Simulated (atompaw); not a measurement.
aluminium PAW (atompaw): all-electron and pseudo phase curves

Al, PAW, made with atompaw 4.2.0.5 (LDA (PW92), scalar-relativistic). Core [Ne], reference 3s2 3p1. Waves: 3s (bound): rc 1.95 bohr; 3s channel at 0.85 Ry: rc 1.90 bohr; 3p (bound): rc 1.95 bohr; 3p channel at 1.8 Ry: rc 1.95 bohr; 3d channel at 0.05 Ry: rc 1.95 bohr. Local part: ultrasoft scheme with l = 3 at 0 Ry, radius 1.85 bohr. Core correction: smooth core density matched at 1.30 bohr. Augmentation charge: besselshape compensation charge, radius 1.60 bohr; PAW radius 1.95 bohr; waves and projectors: custom polynom vanderbiltortho.

The phase is arctan(r·u′/u) with u = r·R(r), unwrapped; energies in Ry, scanned from -3 to 5 Ry. A pole is an energy at which the radial function vanishes at the test radius. The pseudo phase is shifted by a multiple of π to meet the all-electron one at the reference energy, and phase errors are pseudo minus all-electron; the curves can meet again beyond the range given. Levels narrower than the energy grid can be missing from the lists of poles.

| channel | radius (bohr) | reference energy (Ry) | poles, all-electron | poles, pseudo | unbroken range about the reference energy with phases within 0.05 rad | phase error 1 Ry above the reference energy (rad) |
| --- | --- | --- | --- | --- | --- | --- |
| s | 1.95 | -0.58 | 3.28 | 3.23 | below 4.8 | -0.000 |
| p | 1.95 | -0.20 | 4.10 | 3.75 | below 4.0 | -0.001 |
| d | 1.95 | 0.05 | 4.24 | 4.69 | below 4.9 | +0.011 |

Phases in the s channel:

```csv
E (Ry),all-electron,pseudo
-3.00,1.185,1.184
-2.76,1.160,1.159
-2.52,1.129,1.128
-2.28,1.091,1.091
-2.04,1.045,1.045
-1.80,0.987,0.986
-1.56,0.911,0.910
-1.32,0.809,0.809
-1.08,0.669,0.669
-0.84,0.474,0.474
-0.60,0.208,0.208
-0.36,-0.119,-0.119
-0.12,-0.452,-0.452
0.12,-0.729,-0.729
0.36,-0.935,-0.935
0.60,-1.082,-1.082
0.84,-1.189,-1.189
1.08,-1.270,-1.270
1.32,-1.331,-1.332
1.56,-1.381,-1.381
1.80,-1.421,-1.421
2.04,-1.454,-1.455
2.28,-1.483,-1.484
2.52,-1.508,-1.509
2.76,-1.530,-1.532
3.00,-1.550,-1.552
3.24,-1.568,-1.572
3.48,-1.584,-1.590
3.72,-1.600,-1.608
3.96,-1.615,-1.627
4.20,-1.630,-1.647
4.44,-1.644,-1.669
4.68,-1.658,-1.695
4.92,-1.673,-1.732
```

Time and hardware: the atompaw run behind this took 1.4 s on one thread (processor not recorded).
